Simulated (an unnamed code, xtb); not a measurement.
One start relaxed at several levels (xtb for GFN2-xTB, else the unnamed code in def2-TZVP; correlated levels with the program's default frozen cores; the unnamed code runs unrestricted): [AsH3]+, start shape: trigonal planar.

```xyz
4

As     0.0000     0.0000     0.0000
H     -0.0839     1.1694    -1.0734
H     -1.2654    -0.3475     0.8973
H      1.3492    -0.8219     0.1761
```
Charge +1, spin multiplicity 2.

The start has about D3h symmetry, which a relaxation tends to keep; saddle points are then followed down their imaginary modes, and whether a run stops on one can hang on numerical noise. Bonds are judged by distance (1.2 times the sum of covalent radii, 1.32 for bridging hydrogen, 1.5 where pieces are held stiffly; atoms across a flat four-ring of two O, N, S or halogen bridges, and doubly bridged s-block atoms, are not joined).

The multiplicity alone is fixed; the levels may sit in different spatial states.

```tsv
level	first stationary point	lowering from it (kcal/mol)	final structure	point group	As–H bonds (Å)	lowest mode (cm⁻¹)	rough cost (core-s, shared machine)
GFN2-xTB	first-order saddle, 894i cm⁻¹	9.7	same bonds, pyramidal, angles summing to 322°	C3v	1.497	750	-
HF	first-order saddle, 762i cm⁻¹	5.1	same bonds, pyramidal, angles summing to 337°	C3v	1.483	793	10
MP2	first-order saddle, 637i cm⁻¹	3.5	same bonds, pyramidal, angles summing to 338°	C3v	1.485	704	30
CCSD(T)	?	?	same bonds, pyramidal, angles summing to 338°	C3v	?	?	400
```

Estimate the withheld CCSD(T) entries.


- CCSD(T), first stationary point: first-order saddle, 625i cm⁻¹
- CCSD(T), As–H bonds (Å): 1.493
- CCSD(T), lowest mode (cm⁻¹): 690
- CCSD(T), lowering from it (kcal/mol): 3.5

GFN2-xTB: This xTB method has no spin polarisation; the multiplicity only sets the occupations.
HF: At the end point <S²> = 0.76.
MP2, CCSD(T): At the end point <S²> of the reference = 0.76.
